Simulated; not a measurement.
`N[SiH](O)BO` + `CCl` → `BO` + `N[SiH](O)CCl`  (formal exchange of groups at a B–Si bond)

Isolated molecules relaxed with PBE0-D4/def2-TZVP; ΔE leaves out vibrations. CCSD(T)/CBS adds triple-zeta CCSD(T) − MP2 to the extrapolated MP2 energy (def2 sets, frozen cores). This one scheme is used for every species. One conformer a species, not always the lowest.

```tsv
level	ΔE (kJ/mol)
HF/def2-QZVPP	-37.1
SCS-MP2/def2-QZVPP	-40.3
HF/CBS(def2)	-37.1
CCSD/CBS(def2)	-36.8
```

What does CCSD(T)/CBS give? (An estimate is asked.)

The calculation gave: -37.4 kJ/mol. The listed levels differ from it by 0.3, -2.9, 0.3, 0.6 kJ/mol.

Largest T1 diagnostic among the species: 0.014.

From PBE to PBE0 (25 % exact exchange), in def2-TZVPP and without D4, ΔE moves by −4.3 kJ/mol. The D4 term adds −5.7 kJ/mol with B3LYP and −3.0 kJ/mol with PBE0; it sums over pairs of atoms, weighted by their polarisabilities, and B3LYP, whose exchange is more repulsive, gets the larger term.

B3LYP here is the variant with VWN-RPA as its local correlation; programs differ in this.

CCSD(T)/CBS has its own doubt, a few kJ/mol and more with outer-core shells, so smaller differences from it don't rank the levels.

Wall times of runs on species here (5 to 11 atoms): PBE0-D4/def2-TZVPP single point (4 runs), 0.65 to 3.8 s each; CCSD(T)/def2-TZVPP single point (4 runs), 2.5 s to 3.4 min each. They ran on 2 to 4 threads of Arm Neoverse V1 (where recorded). Some hosts were shared, so the times are rough. The program was a development build.
